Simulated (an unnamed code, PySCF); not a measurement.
Isomers of CH4S4. All species are isolated molecules in the gas phase. One relaxed conformer stands for each flexible species; it need not be the lowest. Strings in code marks are SMILES.

Quantity: electronic energy of isomers of CH4S4 relative to `CSSSS`, in kcal/mol.

Level 1: frozen-core MP2/cc-pVTZ // PBE0-D3(BJ)/def2-TZVP (unnamed code)
Level 2: PBE/6-31G* // PBE0-D3(BJ)/def2-TZVP (PySCF)
Level 3: SVWN5/6-31G* // PBE0-D3(BJ)/def2-TZVP (PySCF)
Level 4: HF/6-31G* // PBE0-D3(BJ)/def2-TZVP (PySCF)

```
species      level 1  level 2  level 3  level 4
-----------  -------  -------  -------  -------
`SC(S)(S)S`     19.4     29.6     25.4     23.1
`SCSSS`         5.95     8.24     6.97     4.96
`SSCSS`         6.48     10.6     9.40     3.79
`SSC(S)S`       12.9     19.6     16.5     14.0
```
